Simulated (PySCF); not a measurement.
C3H2F4, triplet, geometry from GFN2-xTB (a higher spin typed on purpose: for a closed-shell molecule this is an excited state). Base run: M062X/6-31G run with PySCF.

Here is a job for PySCF.
```python
from pyscf import gto, scf, dft, solvent

mol = gto.M(
    atom='''
C     1.954309   -0.607659   -0.337165
C     0.866207    0.285452   -0.119794
F     1.076853    1.535113    0.357532
C    -0.559710   -0.161742   -0.018098
F    -0.833159   -0.799041    1.148149
F    -1.426097    0.845306   -0.109924
F    -0.853876   -1.045283   -0.984868
H     2.389064   -0.726959   -1.316210
H     2.372608   -1.194203    0.468549
''',
    basis='6-31g',
    charge=0,
    spin=2,
    verbose=4,
)

mf = dft.UKS(mol)
mf.xc = 'm062x'
mf.kernel()
mf.analyze()
```

Each row names what was changed in the base input (with any setting that the change needs).

```json
[
 {"change": "base", "ΔE vs base (kJ/mol)": "0.00", "dipole (D)": "2.91"},
 {"change": "model = ddCOSMO; solvent = methanol", "ΔE vs base (kJ/mol)": "-12.44", "dipole (D)": "3.30"},
 {"change": "model = IEF-PCM; solvent = chloroform", "ΔE vs base (kJ/mol)": "-11.86", "dipole (D)": "3.26"},
 {"change": "model = IEF-PCM; solvent = methanol; r_probe = 0.5", "ΔE vs base (kJ/mol)": "-7.15", "dipole (D)": "3.19"},
 {"change": "model = IEF-PCM; solvent = methanol; lebedev_order = 11", "ΔE vs base (kJ/mol)": "-15.56", "dipole (D)": "3.37"},
 {"change": "model = IEF-PCM; solvent = methanol", "ΔE vs base (kJ/mol)": "-15.95", "dipole (D)": "3.38"},
 {"change": "model = SS(V)PE; solvent = methanol", "ΔE vs base (kJ/mol)": "-15.65", "dipole (D)": "3.36"},
 {"change": "model = C-PCM; solvent = methanol", "ΔE vs base (kJ/mol)": "-16.16", "dipole (D)": "3.38"},
 {"change": "model = IEF-PCM; solvent = methanol; vdw_scale = 1.0", "ΔE vs base (kJ/mol)": "-34.7", "dipole (D)": "3.51"},
 {"change": "model = IEF-PCM; solvent = toluene", "ΔE vs base (kJ/mol)": "-7.96", "dipole (D)": "3.15"},
 {"change": "model = IEF-PCM; solvent = methanol; vdw_scale = 1.1", "ΔE vs base (kJ/mol)": "-22.51", "dipole (D)": "3.44"},
 {"change": "model = COSMO; solvent = methanol", "ΔE vs base (kJ/mol)": "-15.89", "dipole (D)": "3.37"}
]
```

The base is the gas phase, so ΔE is the electrostatic part of solvation at a fixed geometry, without cavity and dispersion terms.

Open shells are given as the SCF converged; they aren't shown to be the lowest states, and a large step between rows can be another state.
